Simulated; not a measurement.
`OBC(F)Cl` + `C=S` → `FC(Cl)C=S` + `BO`  (formal exchange of groups at a C–B bond)

Program: an electronic-structure code. Geometries: PBE0-D4/def2-TZVP. ΔE: electronic, gas phase. CCSD(T)/CBS is the MP2 limit (def2-TZVPP, def2-QZVPP) plus CCSD(T) − MP2 in def2-TZVPP, frozen cores. This one scheme is used for every species. DFT in def2-TZVPP. One conformer a species, not always the lowest.

| level | ΔE (eV) |
| --- | --- |
| LDA (SPW92) | 0.25 |
| ωB97X-V | 0.28 |
| BLYP | 0.28 |
| HF/def2-TZVPP | 0.29 |

Question: What does CCSD(T)/CBS give? (Estimate.)

Answer: the program gave: +0.28 eV. The listed levels differ from it by -0.03, 0.00, 0.00, 0.01 eV.

Largest T1 diagnostic among the species: 0.016.

Leaving LDA and LC-ωPBE aside and taking each functional with its dispersion term where it has one, the values, not all of them listed here, spread over 0.05 eV, from revPBE-D4 to ωB97M-V.

CCSD(T)/CBS has its own doubt, a few kJ/mol and more with outer-core shells, so smaller differences from it don't rank the levels.

Wall times of runs on species here (4 to 8 atoms): revPBE-D4/def2-TZVPP single point (4 runs), 0.55 to 3.1 s each; PBE0-D4/def2-TZVP vibrational analysis (4 runs), 12 s to 2.5 min each. They ran on 2 threads of Arm Neoverse V1 (where recorded). Some hosts were shared, so the times are rough. The program was a development build.
